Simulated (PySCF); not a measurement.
**Two-dimensional NMR puzzle**

Compound of formula C₅H₃FN₂O. Correlations simulated from computed shifts and couplings:

HSQC (one-bond C–H):
| δH | δC | ¹J(C,H) (Hz) |
| --- | --- | --- |
| 10.71 | 199.7 | 192 |
| 9.68 | 147.7 | 197 |
| 8.00 | 117.2 | 181 |

COSY cross peaks (|J| ≥ 2 Hz):
| δH | δH | abs. J (Hz) | bonds |
| --- | --- | --- | --- |
| 9.68 | 8.00 | 3.2 | 4 |

HMBC (two and three bonds, |J| ≥ 2.5 Hz):
| δH | δC [abs. J in Hz] |
| --- | --- |
| 10.71 | 160.5 [25.8], 117.2 [3.0] |
| 9.68 | 117.2 [3.8] |
| 8.00 | 172.8 [4.7], 147.7 [2.9] |

Carbons without hydrogens: δ 172.8, 160.5.

Method: structure optimised with GFN2-xTB, B3LYP/pcJ-1 coupling constants (spin–dipole term only in couplings to heteroatoms), shieldings: GIAO PBE0/pcSseg-1, in PySCF 2.14.0 with density-fitted response routines (non-relativistic Hamiltonian, single conformer, no solvent model).

References, each an isolated molecule treated in the same way: ¹H and ¹³C vs TMS.

Exchangeable hydrogens are left out of these lists, and C,H couplings along chains are those of one rotamer, so weak HMBC peaks may be missing or extra.

Which molecule is this?

## Answers

SMILES O=Cc1cc(F)cnn1.

Atoms are numbered as in `[O:1]=[CH:2][c:3]1[cH:4][c:5]([F:6])[cH:7][n:8][n:9]1`; H(Xn) means a hydrogen on atom n.

1. δC 199.7 is C2, an aldehyde carbonyl carbon (δH 10.71).
2. δC 172.8 is C5, an aromatic carbon bearing fluorine.
3. δC 160.5 is C3, a substituted aromatic carbon next to a ring nitrogen.
4. δC 147.7 is C7, an aromatic CH next to a ring nitrogen (δH 9.68).
5. δC 117.2 is C4, an aromatic CH (δH 8.00).
6. HMBC from δH 10.71 reaches the proton-free carbon C3.
7. HMBC from δH 8.00 reaches the proton-free carbon C5.
8. COSY links 9.68–8.00.

The shifts were computed for this structure.

Common functionals overestimate the size of one-bond C–F couplings by tens of Hz; these are unscaled. Shifts are as computed. Against solution values, carbons near 30 ppm lie about +3 ppm off and those near 130 ppm about +5 ppm. Of 1211 compounds with measured shifts, 218 miss one by over three times the rms of a fit or turn the order of signals round; such compounds aren't used in these exercises.

Wall time of the runs with 12 atoms in the input: PBE0/pcSseg-1 NMR shielding, 26 s on one thread of Arm Neoverse V1; B3LYP/pcJ-1 indirect spin-spin coupling, 1.8 min on one thread (processor not recorded). The times give a sense of scale, and aren't a controlled comparison. Some hosts were shared with other jobs, which can slow a run.
